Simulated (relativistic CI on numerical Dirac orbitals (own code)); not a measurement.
# Electric-dipole transitions in Bk LV

Method of calculation: Dirac-Coulomb-Breit CI, orbitals from a KLI potential per configuration, model QED, unscaled Slater integrals (own radial code, finite nucleus).

CI space (outside the closed core [Ar] 3d10): 4s2.4p6.4d7, 4s2.4p6.4d6.4f, 4s2.4p5.4d8, 4s2.4p5.4d7.4f, 4s.4p6.4d8, 4s.4p6.4d7.4f, 4s2.4p6.4d6.5s, 4s2.4p6.4d5.4f.5s, 4s2.4p6.4d6.5p, 4s2.4p5.4d7.5s, 4s2.4p6.4d6.5f, 4p6.4d8.4f, 4s2.4p6.4d5.5s.5p, 4s2.4p6.4d6.6s, 4s.4p6.4d7.5s, 4p6.4d9, 4p5.4d10, 4p5.4d9.4f, 4s2.4p6.4d5.5s2, 4s2.4p6.4d4.4f.5s2, 4s2.4p5.4d5.4f.5s2, 4s.4p6.4d5.4f.5s2, 4p6.4d8.5s, 4p5.4d9.5s, 4p5.4d8.4f.5s, 4p6.4d7.5s2, 4p6.4d6.4f.5s2, 4p5.4d8.5s2, 4p5.4d7.4f.5s2. Double excitations out of closed p, d and f shells are left out; levels of such configurations are missing from the list, as are those of other unlisted configurations, and high levels can miss mixing partners.

| λ vac (Å) | Lower | Upper | A (s⁻¹) | log gf | S velocity/length |
| --- | --- | --- | --- | --- | --- |
| 28.459 | 4s2.4p6.4d7 4F_7/2 [4] | 4s2.4p6.4d6.4f 4F°_5/2 [325] | 2.16e+12 | 0.20 | 0.78 |
| 28.557 | 4s2.4p6.4d7 4F_9/2 [1] | 4s2.4p6.4d6.4f 2G°_7/2 [182] | 1.21e+12 | 0.07 | 0.77 |
| 28.606 | 4s2.4p6.4d7 4F_9/2 [1] | 4s2.4p6.4d6.4f 4D°_7/2 [179] | 6.64e+12 | 0.81 | 0.75 |
| 28.650 | 4s2.4p6.4d7 2D_5/2 [3] | 4s2.4p6.4d6.4f 2P°_3/2 [196] | 7.79e+12 | 0.58 | 0.78 |
| 28.659 | 4s2.4p6.4d7 4F_7/2 [4] | 4s2.4p6.4d6.4f 2F°_7/2 [317] | 2.44e+12 | 0.38 | 0.80 |
| 28.677 | 4s2.4p6.4d7 2P_3/2 [2] | 4s2.4p6.4d6.4f 2P°_1/2 [190] | 6.87e+12 | 0.23 | 0.78 |
| 28.685 | 4s2.4p6.4d7 4P_3/2 [6] | 4s2.4p6.4d6.4f 2D°_3/2 [331] | 3.87e+12 | 0.28 | 0.81 |
| 28.690 | 4s2.4p6.4d7 4P_5/2 [7] | 4s2.4p6.4d6.4f 4S°_3/2 [333] | 6.02e+12 | 0.47 | 0.81 |
| 28.765 | 4s2.4p6.4d7 4F_9/2 [1] | 4s2.4p6.4d6.4f 4F°_9/2 [172] | 7.12e+12 | 0.95 | 0.79 |
| 28.772 | 4s2.4p6.4d7 2D_5/2 [3] | 4s2.4p6.4d6.4f 2D°_5/2 [194] | 7.56e+12 | 0.75 | 0.78 |
| 28.783 | 4s2.4p6.4d7 4F_9/2 [5] | 4s2.4p6.4d6.4f 2H°_11/2 [323] | 1.54e+12 | 0.36 | 0.87 |
| 28.828 | 4s2.4p6.4d7 2F_7/2 [10] | 4s2.4p6.4d6.4f 2G°_7/2 [339] | 2.20e+12 | 0.34 | 0.83 |
| 28.854 | 4s2.4p6.4d7 2P_3/2 [2] | 4s2.4p6.4d6.4f 2P°_3/2 [186] | 6.73e+12 | 0.53 | 0.75 |
| 28.903 | 4s2.4p6.4d7 4F_9/2 [5] | 4s2.4p6.4d6.4f 2H°_9/2 [318] | 3.49e+12 | 0.64 | 0.76 |
| 28.912 | 4s2.4p6.4d7 2P_3/2 [2] | 4s2.4p6.4d6.4f 2D°_5/2 [185] | 6.24e+12 | 0.67 | 0.79 |
| 28.922 | 4s2.4p6.4d7 4F_9/2 [5] | 4s2.4p6.4d6.4f 2F°_7/2 [317] | 2.16e+12 | 0.34 | 0.80 |
| 28.926 | 4s2.4p6.4d7 2D_5/2 [3] | 4s2.4p6.4d6.4f 2F°_7/2 [193] | 7.26e+12 | 0.86 | 0.80 |
| 28.956 | 4s2.4p6.4d7 4F_9/2 [1] | 4s2.4p6.4d6.4f 2H°_11/2 [165] | 5.99e+12 | 0.96 | 0.83 |
| 28.964 | 4s2.4p6.4d7 2F_5/2 [11] | 4s2.4p6.4d6.4f 2G°_7/2 [339] | 5.10e+12 | 0.71 | 0.82 |
| 28.981 | 4s2.4p6.4d7 2D_3/2 [12] | 4s2.4p6.4d6.4f 2F°_5/2 [349] | 6.55e+12 | 0.69 | 0.81 |
| 28.994 | 4s2.4p6.4d7 4F_9/2 [5] | 4s2.4p6.4d6.4f 2G°_7/2 [313] | 1.55e+12 | 0.19 | 0.77 |
| 29.034 | 4s2.4p6.4d7 4F_7/2 [4] | 4s2.4p6.4d6.4f 2G°_7/2 [302] | 1.50e+12 | 0.18 | 0.77 |
| 29.037 | 4s2.4p6.4d7 2F_7/2 [10] | 4s2.4p6.4d6.4f 2G°_9/2 [336] | 4.19e+12 | 0.72 | 0.83 |
| 29.083 | 4s2.4p6.4d7 4F_7/2 [4] | 4s2.4p6.4d6.4f 4D°_5/2 [299] | 2.21e+12 | 0.23 | 0.73 |
| 29.110 | 4s2.4p6.4d7 2H_11/2 [9] | 4s2.4p6.4d6.4f 2I°_13/2 [324] | 7.39e+12 | 1.12 | 0.87 |
| 29.126 | 4s2.4p6.4d7 2H_11/2 [9] | 4s2.4p6.4d6.4f 2H°_11/2 [323] | 4.28e+12 | 0.81 | 0.74 |
| 29.128 | 4s2.4p6.4d7 4F_5/2 [13] | 4s2.4p6.4d6.4f 4G°_7/2 [382] | 3.46e+12 | 0.55 | 0.81 |
| 29.135 | 4s2.4p6.4d7 4F_7/2 [4] | 4s2.4p6.4d6.4f 4G°_9/2 [297] | 5.80e+12 | 0.87 | 0.82 |
| 29.143 | 4s2.4p6.4d7 4F_9/2 [1] | 4s2.4p6.4d6.4f 2H°_11/2 [158] | 6.98e+11 | 0.03 | 0.84 |
| 29.160 | 4s2.4p6.4d7 2P_1/2 [8] | 4s2.4p6.4d6.4f 2D°_3/2 [320] | 4.20e+12 | 0.33 | 0.80 |
| 29.185 | 4s2.4p6.4d7 4F_9/2 [5] | 4s2.4p6.4d6.4f 4D°_7/2 [307] | 2.06e+12 | 0.32 | 0.73 |
| 29.216 | 4s2.4p6.4d7 4P_3/2 [6] | 4s2.4p6.4d6.4f 2F°_5/2 [311] | 2.32e+12 | 0.25 | 0.78 |
| 29.218 | 4s2.4p6.4d7 2F_5/2 [11] | 4s2.4p6.4d6.4f 2F°_5/2 [335] | 3.96e+12 | 0.48 | 0.76 |
| 29.249 | 4s2.4p6.4d7 2H_11/2 [9] | 4s2.4p6.4d6.4f 2H°_9/2 [318] | 2.52e+12 | 0.51 | 0.76 |
| 29.321 | 4s2.4p6.4d7 4F_9/2 [1] | 4s2.4p6.4d6.4f 4G°_11/2 [154] | 6.43e+11 | 0.00 | 0.82 |
| 29.323 | 4s2.4p6.4d7 4F_9/2 [5] | 4s2.4p6.4d6.4f 2H°_11/2 [301] | 2.56e+12 | 0.60 | 0.83 |
| 29.347 | 4s2.4p6.4d7 4F_9/2 [5] | 4s2.4p6.4d6.4f 2H°_11/2 [300] | 2.88e+12 | 0.65 | 0.83 |
| 29.352 | 4s2.4p6.4d7 2F_7/2 [10] | 4s2.4p6.4d6.4f 2F°_7/2 [326] | 4.09e+12 | 0.63 | 0.74 |
| 29.370 | 4s2.4p6.4d7 2H_9/2 [15] | 4s2.4p6.4d6.4f 2I°_11/2 [383] | 6.96e+12 | 1.03 | 0.86 |
| 29.379 | 4s2.4p6.4d7 2G_7/2 [17] | 4s2.4p6.4d6.4f 2H°_9/2 [385] | 5.66e+12 | 0.86 | 0.83 |
| 29.492 | 4s2.4p6.4d7 2D_3/2 [12] | 4s2.4p6.4d6.4f 2D°_3/2 [343] | 5.07e+12 | 0.42 | 0.72 |
| 29.547 | 4s2.4p6.4d7 4P_5/2 [7] | 4s2.4p6.4d6.4f 2G°_7/2 [302] | 1.86e+12 | 0.29 | 0.79 |
| 30.044 | 4s2.4p6.4d7 2D_5/2 [18] | 4s2.4p6.4d6.4f 2F°_7/2 [387] | 4.52e+12 | 0.69 | 0.79 |
| 30.841 | 4s2.4p6.4d7 2H_9/2 [15] | 4s2.4p6.4d6.4f 2H°_9/2 [366] | 2.54e+12 | 0.56 | 0.70 |
| 35.792 | 4s2.4p6.4d7 4F_9/2 [1] | 4s2.4p6.4d6.4f 4G°_11/2 [43] | 5.24e+11 | 0.08 | 0.81 |

Terms are leading LS components. Brackets give the number of a level in order of energy, since labels repeat. The list gives strong lines, with weight on those to low levels, among the lowest 400 of 10512 levels, so that lines to higher ones, which can be the strongest, are missing. Levels whose partners in the same complex of configurations lie outside the list can be far off, and so can their lines. Rates are taken at the computed energies, electric ones in the length gauge. A velocity-to-length ratio far from 1 marks an uncertain rate.

At this charge energies of transitions that change n are usually good to better than 1 %, and those within a shell (Δn = 0) to a few per cent.

LS names give the leading component of a level, which can be under half, so a name can repeat, a term be missing and a line seem to break the LS rules.

Run time: the calculation behind this needed 15 s of wall time on one thread of Arm Neoverse V2. The host was shared with other jobs.
